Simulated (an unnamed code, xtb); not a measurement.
PBE against PBE0 for H4SSi2, multiplicity 1. Each level is taken at its own relaxed geometries (xtb for GFN2-xTB; the unnamed code for the rest; where no basis is named, def2-TZVP; correlated levels with the program's default frozen cores; DFT functionals carry a dispersion term only where D3 is named).

The structure compared is the lowest at PBE0 among those that both levels reach and that pass the checks made (modes over 15 cm⁻¹, clear bonding, no singlet with degenerate open orbitals and, where defined, T1 under 0.022 for singlets or 0.03 for open shells and <S²> within 0.1 of the pure value). Its geometry at PBE0:

```xyz
7

Si     1.1189    -0.1440    -0.0223
Si    -1.1185    -0.0607     0.1353
S     -0.0025     1.5051    -0.8308
H      2.0061     0.1948     1.1152
H      1.8114    -0.9870    -1.0252
H     -1.8103     0.3367     1.3840
H     -2.0051    -0.8450    -0.7564
```
Charge 0, spin multiplicity 1.

```json
[
 {"quantity": "[SiH3][SiH]=S (Cs) above [SiH2]1[SiH2]S1 (C2v) (kcal/mol)", "GFN2-xTB": "-", "PBE": "14.7", "PBE0": "16.6", "MP2": "15.3", "PBE − PBE0": "-1.9"},
 {"quantity": "[SiH2]=[SiH]S (C1) above [SiH2]1[SiH2]S1 (C2v) (kcal/mol)", "GFN2-xTB": "30.0", "PBE": "33.5", "PBE0": "37.9", "MP2": "-", "PBE − PBE0": "-4.4"},
 {"quantity": "[H]/[Si-]=[S+]/[SiH3] (Cs) above [SiH2]1[SiH2]S1 (C2v) (kcal/mol)", "GFN2-xTB": "-", "PBE": "17.3", "PBE0": "18.7", "MP2": "-", "PBE − PBE0": "-1.4"},
 {"quantity": "mean Si–H bond (Å)", "GFN2-xTB": "1.454", "PBE": "1.492", "PBE0": "1.482", "MP2": "1.474", "PBE − PBE0": "+0.010"},
 {"quantity": "mean Si–Si bond (Å)", "GFN2-xTB": "2.276", "PBE": "2.257", "PBE0": "2.244", "MP2": "2.248", "PBE − PBE0": "+0.012"},
 {"quantity": "mean S–Si bond (Å)", "GFN2-xTB": "2.192", "PBE": "2.169", "PBE0": "2.152", "MP2": "2.159", "PBE − PBE0": "+0.017"},
 {"quantity": "highest mode (cm⁻¹)", "GFN2-xTB": "2323", "PBE": "2186", "PBE0": "2254", "MP2": "2321", "PBE − PBE0": "-68"},
 {"quantity": "harmonic zero-point energy (kcal/mol)", "GFN2-xTB": "21.16", "PBE": "21.73", "PBE0": "22.53", "MP2": "23.12", "PBE − PBE0": "-0.80"}
]
```

A dash: that level gave no like point that passes the checks.

Energy differences are electronic, without zero-point terms. The ab initio and DFT runs are restricted. MP2 started from a stationary point reached with PBE/def2-TZVP. Only some starts were tried; other isomers or loose complexes may lie lower. Modes are matched by rank, not by symmetry. 

PBE0 is itself an approximate functional, so these are differences between two approximations. Differences are taken before rounding.
Bonds are judged by distance (1.2 times the sum of covalent radii, 1.32 for bridging hydrogen, 1.5 where pieces are held stiffly; atoms across a flat four-ring of two O, N, S or halogen bridges, and doubly bridged s-block atoms, are not joined).
